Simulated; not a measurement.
Results of a calculation; reference values are marked as such.
The einsteinium ion Es89+, 10 electrons, occupied as [Ne]. Code: a radial shooting solver on a logarithmic mesh with Libxc functionals. Model: Dirac Kohn-Sham, LDA (Slater exchange, Perdew-Wang correlation), spin-unpolarised, spherical densities, finite nucleus; Fermi nuclear charge, rms radius 5.85 fm (estimated from 0.836 A^(1/3) + 0.57 fm).

Radial electron density D(r) = 4 pi r^2 rho(r):

| r (bohr) | D(r) (e/bohr) |
|---|---|
| 0.0005648 | 15.88 |
| 0.0007009 | 21.03 |
| 0.000863 | 27.33 |
| 0.001063 | 35.21 |
| 0.001319 | 45.29 |
| 0.001624 | 57.01 |
| 0.002015 | 71.29 |
| 0.002481 | 86.82 |
| 0.003079 | 104.1 |
| 0.003791 | 120.8 |
| 0.004668 | 135.8 |
| 0.005793 | 147.3 |
| 0.007132 | 152.4 |
| 0.008852 | 150.3 |
| 0.0109 | 141.7 |
| 0.01342 | 130.2 |
| 0.01665 | 121.5 |
| 0.0205 | 122.3 |
| 0.02545 | 134.2 |
| 0.03133 | 149.7 |
| 0.03858 | 155.8 |
| 0.04788 | 139.7 |
| 0.05895 | 102.8 |
| 0.07316 | 57.53 |
| 0.09007 | 24.14 |
| 0.1118 | 6.624 |
| 0.1376 | 1.206 |
| 0.1695 | 0.1270 |
| 0.2103 | 0.006035 |
| 0.259 | 0.0001387 |

D(r) has 2 maxima, at r = 0.00748, 0.0374 bohr, and minima at 0.0182 bohr, inside which lie 2.21 electrons.

Timing: the calculation behind this took 0.04 s of wall time on one thread (processor not recorded).
